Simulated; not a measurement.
`[NH]1[SiH2][GeH2]1`. The species carries charge 0 and has multiplicity 1.

```xyz
8

N    -0.942    0.295   -0.063
Si   -0.085   -0.990    0.651
Ge    0.807    0.727   -0.578
H    -1.872    0.658   -0.176
H     0.007   -1.062    2.135
H    -0.264   -2.366    0.113
H     1.317    2.052    0.017
H     1.032    0.685   -2.100
```

(1) List the harmonic frequencies (cm⁻¹, unscaled) at PBE0-D4/def2-TZVP. (Best estimate.)

(2) Is this a minimum?

(3) Give the ideal-gas thermochemistry at 298.15 K and 1 bar (rigid rotor, harmonic oscillator; point group Cs, symmetry number 1).

(4) And at 400, 500, 600, 800 and 1000 K?

Results:

(1) The calculation gave: 104, 396, 458, 476, 486, 589, 654, 660, 766, 864, 907, 962, 995, 2130, 2133, 2200, 2205, 3668.

(2) Yes, all 18 modes are real.

(3) Zero-point energy 123.5 kJ/mol; H(298) − E = 140.0 kJ/mol; entropy 308.5 J/(mol·K), of which translation 168.5, rotation 104.6, vibration 35.4; G(298) − E = 48.0 kJ/mol.

(4) 
```tsv
T (K)	H − E (kJ/mol)	S (J/mol/K)	G − E (kJ/mol)
400	149.8	336.6	15.1
500	160.8	361.3	-19.8
600	173.0	383.4	-57.1
800	199.7	421.7	-137.7
1000	228.7	454.1	-225.3
```

Wall-clock times of runs on this molecule (8 atoms): PBE0-D4/def2-TZVP relaxation, 22 s; PBE0-D4/def2-TZVP vibrational analysis, 1.8 min. They ran on 2 threads of Arm Neoverse V1. The hosts were shared with other jobs. The program was a development build.
